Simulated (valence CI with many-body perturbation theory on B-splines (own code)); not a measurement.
# Which ion has this spectrum?

A relativistic CI+MBPT calculation for an atom or ion with 13 electrons gives these levels (Ry):

```
  J  Parity       E     g
1/2     odd   0.000  0.64
1/2    even  16.175  2.05
3/2     odd  58.620  1.31
3/2    even  71.927  1.60
5/2    even  73.620  1.32
3/2    even  75.287  0.97
1/2    even  76.375  1.28
3/2    even  79.995  0.83
3/2     odd  90.633  0.75
5/2    even  91.695  1.18
3/2     odd  91.956  1.02
5/2     odd  92.609  1.00
1/2     odd  95.098  0.41
3/2     odd  96.005  1.26
```

The energies are calculated, and their last digits are not significant.

Task: Which is it?
A. Fr74+
B. Po71+
C. Ra75+
D. Rn73+

Result: A. Fr74+, ground level (3s^2 3p1/2) J=1/2.

Run time: the calculation behind this took 96 s of wall time on one thread of AMD EPYC 7B13 (Zen 3). The host was shared with other jobs.
